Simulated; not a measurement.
Reaction (redistribution): `[F][GeH2][SiH2]S` + `CO[SiH](C)O` → `C[SiH2][GeH2][F]` + `CO[SiH](O)S`

Computed with an electronic-structure code on PBE0-D4/def2-TZVP structures; ΔE is electronic, products minus reactants. CCSD(T)/CBS is the MP2 limit (def2-TZVPP, def2-QZVPP) plus CCSD(T) − MP2 in def2-TZVPP, frozen cores. Functionals use def2-TZVPP. For Ge outer-core shells are correlated without core-valence functions, which leaves a few kJ/mol of doubt a bond. Scalar relativity is left out up to krypton. Each species was taken in one conformer, which may not be the lowest.

```
             level  ΔE (kcal/mol)
           PBE0-D4           -1.7
           ωB97X-V           -1.9
               PBE           -1.5
            r2SCAN           -1.7
    MP2/def2-TZVPP           -2.0
SCS-MP2/def2-TZVPP           -1.8
SCS-MP2/def2-QZVPP           -1.8
      HF/CBS(def2)           -1.4
```

Q: What does CCSD(T)/CBS give? (Best estimate.)

A: The calculation gave: -1.8 kcal/mol. The listed levels differ from it by 0.1, -0.1, 0.3, 0.1, -0.2, 0.0, 0.0, 0.4 kcal/mol.

Largest T1 diagnostic among the species: 0.012.

CCSD(T)/CBS has its own doubt, a few kJ/mol and more with outer-core shells, so smaller differences from it don't rank the levels.

Wall times of runs on species here (9 to 13 atoms): PBE0-D4/def2-TZVPP single point (4 runs), 2.6 to 13 s each on 2 to 4 threads, plus one NVIDIA H100 GPU for one of the runs; PBE0-D4/def2-TZVP vibrational analysis, 2.4 min on 4 threads. They ran on various AMD EPYC and Arm Neoverse processors (where recorded). Some hosts and some GPUs were shared, so the times are rough. The program was a development build.
